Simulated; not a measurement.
All-electron atom: No3+ in [Rn] 5f13. Method: Dirac Kohn-Sham, LDA (Slater exchange, Perdew-Wang correlation), spin-unpolarised, spherical densities, point nucleus; open shells are shared between the two j in proportion to 2j + 1; speed of light set to 685.18 atomic units (5 times the physical value, a model run); computed with a radial shooting solver on a logarithmic mesh with Libxc functionals.

Unscreened Slater integrals over Kohn-Sham orbitals (cm^-1). Large and small components are both included.

F0(5f7/2,5f7/2): 211230
F2(5f7/2,5f7/2): 105720
F4(5f7/2,5f7/2): 69488
F6(5f7/2,5f7/2): 51219
F0(5f7/2,5f5/2): 211340
F2(5f7/2,5f5/2): 105780
F4(5f7/2,5f5/2): 69530
G2(5f7/2,5f5/2): 105780
G4(5f7/2,5f5/2): 69526
G6(5f7/2,5f5/2): 51248
F0(5f7/2,6p3/2): 144940
F2(5f7/2,6p3/2): 56110
G2(5f7/2,6p3/2): 28358
G4(5f7/2,6p3/2): 22055
F0(5f7/2,6p1/2): 145550
G4(5f7/2,6p1/2): 22377
F0(5f5/2,5f5/2): 211460
F2(5f5/2,5f5/2): 105840
F4(5f5/2,5f5/2): 69572
F0(5f5/2,6p3/2): 144970
F2(5f5/2,6p3/2): 56073
G2(5f5/2,6p3/2): 28287
G4(5f5/2,6p3/2): 22008
F0(5f5/2,6p1/2): 145580
G2(5f5/2,6p1/2): 28742
F0(6p3/2,6p3/2): 122720
F2(6p3/2,6p3/2): 67440
F0(6p3/2,6p1/2): 123030
G2(6p3/2,6p1/2): 67605
F0(6p1/2,6p1/2): 123360

Timing: the run behind this took 0.39 s of wall time on one thread (processor not recorded).
